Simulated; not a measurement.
Ge₂C₄. Charge 0, multiplicity 1. Geometry r2SCAN-D4/def2-SVP, basis def2-TZVP.

```csv
atom,x (Å),y (Å),z (Å)
Ge1,1.807,-0.569,-0.536
Ge2,-1.687,-0.680,0.752
C3,-0.782,0.814,-0.287
C4,0.610,0.992,-0.026
C5,-0.130,-0.434,-0.766
C6,0.183,-0.122,0.863
```

```tsv
run	HOMO (eV)	LUMO (eV)
A	-7.43	-2.24
B	-7.21	-2.41
C	-6.64	-2.93
D	-6.39	-2.96
E	-7.59	-2.23
```

B3LYP takes the VWN-RPA correlation. Another isomer (singlet) lies 0.70 eV lower at PBE0-D4/def2-TZVP; other spin states weren't run for this one.

Q: The runs used B3LYP, PBE, PBE0, r2SCAN, r2SCAN0. Estimate which is which.

A: A PBE0 (25 % exact exchange); B B3LYP (20 % exact exchange); C r2SCAN (0 % exact exchange); D PBE (0 % exact exchange); E r2SCAN0 (25 % exact exchange). Exact exchange lowers occupied and raises empty levels; among semilocal functionals meta-GGAs tend to open the gap a little, and such runs are hard to tell apart. The gap grows from 3.42 eV (PBE) to 5.37 eV (r2SCAN0).

Timing: 5 timed runs behind this (inputs of 6 atoms) took 3.2 to 8.5 s of wall time each (median 4.7 s), on 4 threads of Arm Neoverse V2. The hosts were shared, and the program was a development build.
